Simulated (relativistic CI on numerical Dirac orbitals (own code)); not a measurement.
## Electric-dipole transitions in Es42+

Method of calculation: Dirac-Coulomb-Breit CI, orbitals from a KLI potential per configuration, a model potential for QED, unscaled Slater integrals (own radial code, finite nucleus).

Configuration list (outside the closed core [Ar] 3d10): 4s2.4p6.4d10.4f11, 4s2.4p6.4d9.4f12, 4s2.4p6.4d10.4f10.5s, 4s2.4p6.4d8.4f13, 4s2.4p6.4d10.4f9.5s2, 4s2.4p6.4d10.4f10.5p, 4s2.4p5.4d10.4f12, 4s2.4p6.4d10.4f10.5d, 4s2.4p4.4d10.4f13, 4s.4p6.4d10.4f12, 4s2.4p5.4d9.4f13, 4p6.4d10.4f13, 4s.4p6.4d9.4f13, 4s.4p6.4d10.4f11.5s, 4s.4p5.4d10.4f13, 4p6.4d10.4f12.5s. Levels of other configurations are missing.

```csv
λ vac (Å),Lower,Upper,A (s⁻¹),log gf,S velocity/length
33.862,4s2.4p6.4d10.4f11 2G°_9/2 [2],4s2.4p6.4d10.4f10.5s 2G_7/2 [198],1.04e+07,-4.85,4.36
33.932,4s2.4p6.4d10.4f11 4I°_15/2 [1],4s2.4p6.4d10.4f10.5s 4I_15/2 [179],3.10e+07,-4.07,3.16
33.982,4s2.4p6.4d10.4f11 2G°_9/2 [2],4s2.4p6.4d10.4f10.5s 2I_11/2 [194],3.36e+06,-5.16,1.97
34.088,4s2.4p6.4d10.4f11 2G°_9/2 [2],4s2.4p6.4d10.4f10.5s 4H_9/2 [188],1.45e+06,-5.60,3.69
34.119,4s2.4p6.4d10.4f11 2H°_11/2 [3],4s2.4p6.4d10.4f10.5s 4F_9/2 [196],3.73e+06,-5.19,4.47
34.143,4s2.4p6.4d10.4f11 2P°_3/2 [4],4s2.4p6.4d10.4f10.5s 4G_5/2 [199],1.02e+07,-4.97,2.38
34.162,4s2.4p6.4d10.4f11 2H°_11/2 [3],4s2.4p6.4d10.4f10.5s 2I_11/2 [194],8.65e+05,-5.74,3.75
34.184,4s2.4p6.4d10.4f11 2G°_9/2 [2],4s2.4p6.4d10.4f10.5s 2F_7/2 [184],8.08e+06,-4.95,4.94
34.287,4s2.4p6.4d10.4f11 2H°_11/2 [3],4s2.4p6.4d10.4f10.5s 4H_11/2 [187],1.22e+06,-5.59,4.13
34.387,4s2.4p6.4d10.4f11 2G°_9/2 [2],4s2.4p6.4d10.4f10.5s 4G_11/2 [180],1.11e+07,-4.63,3.35
34.476,4s2.4p6.4d10.4f11 2P°_3/2 [4],4s2.4p6.4d10.4f10.5s 2S_1/2 [183],1.86e+07,-5.18,3.31
34.572,4s2.4p6.4d10.4f11 2H°_11/2 [3],4s2.4p6.4d10.4f10.5s 4G_11/2 [180],1.17e+06,-5.60,0.93
34.788,4s2.4p6.4d10.4f11 2H°_11/2 [3],4s2.4p6.4d10.4f10.5s 4K_11/2 [176],2.31e+06,-5.30,1.29
34.889,4s2.4p6.4d10.4f11 4I°_15/2 [1],4s2.4p6.4d10.4f10.5s 4H_13/2 [139],6.37e+05,-5.79,4.95
34.933,4s2.4p6.4d10.4f11 2G°_9/2 [2],4s2.4p6.4d10.4f10.5s 4H_9/2 [159],1.66e+06,-5.52,2.27
35.149,4s2.4p6.4d10.4f11 2H°_11/2 [3],4s2.4p6.4d10.4f10.5s 2H_11/2 [158],6.22e+06,-4.86,4.99
35.903,4s2.4p6.4d10.4f11 2F°_7/2 [6],4s2.4p6.4d10.4f10.5s 4F_7/2 [171],1.82e+06,-5.55,1.82
36.091,4s2.4p6.4d10.4f11 2H°_9/2 [8],4s2.4p6.4d10.4f10.5s 4G_11/2 [180],2.08e+06,-5.31,1.78
36.638,4s2.4p6.4d10.4f11 2K°_15/2 [12],4s2.4p6.4d10.4f10.5s 2L_15/2 [175],1.22e+06,-5.40,1.29
37.709,4s2.4p6.4d10.4f11 2I°_13/2 [16],4s2.4p6.4d10.4f10.5s 2I_13/2 [155],1.69e+06,-5.30,2.55
```

Terms are leading LS components. Brackets give the number of a level in order of energy, since labels repeat. The list gives strong lines, with weight on those to low levels, among the lowest 200 of 2710 levels, so that lines to higher ones, which can be the strongest, are missing. Levels whose partners in the same complex of configurations lie outside the list can be far off, and so can their lines. Rates are taken at the computed energies, electric ones in the length gauge. A velocity-to-length ratio far from 1 marks an uncertain rate.

At this charge energies of transitions that change n are usually good to better than 1 %, and those within a shell (Δn = 0) to a few per cent.

LS names give the leading component of a level, which can be under half, so a name can repeat, a term be missing and a line seem to break the LS rules.

The run behind this needed 3 s (wall time) on one thread (processor not recorded).
